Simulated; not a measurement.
Neutral oganesson inside a hard spherical wall (all orbitals vanish at R), configuration held at [Rn] 5f14 6d10 7s2 7p6 and not refilled when levels cross. Calculated with a radial shooting solver on a logarithmic mesh with Libxc functionals: scalar-relativistic Kohn-Sham, LDA (Slater exchange, Perdew-Wang correlation), spin-polarised, spherical densities, point nucleus. Eigenvalues in eV for spin up, with the zero of energy where the potential of the charges vanishes at infinity; a dash marks a level that is unbound or too diffuse for the functional's potential to be trusted. A positive occupied level is held by the wall or, in an anion where self-interaction has pushed it up, behind a barrier. The pressure on the wall is -dE/dV.

R (bohr)  E (hartree)  kinetic (hartree)    e(6p)    e(6d)    e(7s)   e(7p)  e(7d, empty)  e(6f, empty)  pressure (GPa)
free      -54465.2360          79085.064  -112.00  -36.131  -28.877  -7.288             -             -               0
20        -54465.2360          79085.069  -112.00  -36.131  -28.877  -7.288         0.766         1.554        < 0.0001
7         -54465.2262          79085.159  -111.62  -35.760  -28.531  -6.977         3.476         7.468           0.669
6         -54465.1949          79085.372  -110.87  -35.038  -27.873  -6.348         5.370         9.299            3.81
5         -54465.0628          79086.153  -108.89  -33.140  -26.177  -4.534         9.572        12.538            23.5
4         -54464.4655          79089.206  -103.83  -28.404  -21.960   0.934        20.332        19.434             174
2.5       -54454.2433          79134.653  -71.668    1.726   11.656  53.581        102.99        62.184            8630

Timing: 7 timed runs behind this took 0.5 to 0.56 s of wall time each (median 0.51 s), on one thread (processor not recorded).
